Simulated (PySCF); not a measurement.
# Computed properties of In(F)(vinyl)(NH2) (C2H5FInN), SMILES C=[CH][In]([NH2])[F]

In(F)(vinyl)(NH2) (C₂H₅FInN), SMILES C=[CH][In]([NH2])[F]. Coordinates come from a B3LYP-D3(BJ)/def2-SVP optimisation. The structure was generated by enumeration; whether it is a known compound was not checked. The def2 effective core potentials stand for the cores of In; spin–orbit coupling is left out. The values are those of a single conformer. All values are computed for the isolated molecule unless a solvent is named; none is compared with measurement here.

**Structure.** All 24 harmonic modes at B3LYP-D3(BJ)/def2-SVP (PySCF) are real, so it is a minimum. With heavy atoms numbered as in [In:1]([F:2])([CH:3]=[CH2:4])[NH2:8], the shortest bond between them is C3–C4 at 1.339 Å and the longest In1–C3 at 2.136 Å.

**Vibrations.** The strongest infrared lines (harmonic, unscaled, degenerate partners summed) lie at 378 cm⁻¹ (151 km/mol, H 69 %, N 28 %), 589 cm⁻¹ (69 km/mol, F 85 %, In 14 %), 609 cm⁻¹ (42 km/mol, N 64 %, H 22 %, In 13 %). The softest mode is at 51 cm⁻¹ and the zero-point energy is 42.4 kcal/mol.

**Electronic structure.** ωB97X/def2-TZVP (PySCF) places the frontier levels at -9.83 and 0.50 eV, a gap of 10.33 eV, and gives a dipole moment of 3.79 D and a mean polarisability of 64.3 bohr³. PBE/def2-TZVP (PySCF) at the same geometry gives -6.02 and -2.21 eV, so its gap is 6.52 eV narrower. An orbital gap is neither the optical nor the fundamental gap.

**Excitations.** TDA-PBE0/def2-SVPD (PySCF) has S1 at 5.07 eV (244 nm, f = 0.046, weak); the most intense of the 10 singlets computed lies at 6.74 eV (f = 0.38). T1 (TDA) is at 4.10 eV, 0.97 eV under S1. TDA-PBE/def2-SVPD (PySCF) puts S1 at 4.13 eV. No vertical singlet excitation falls in the visible range (under 3.1 eV).
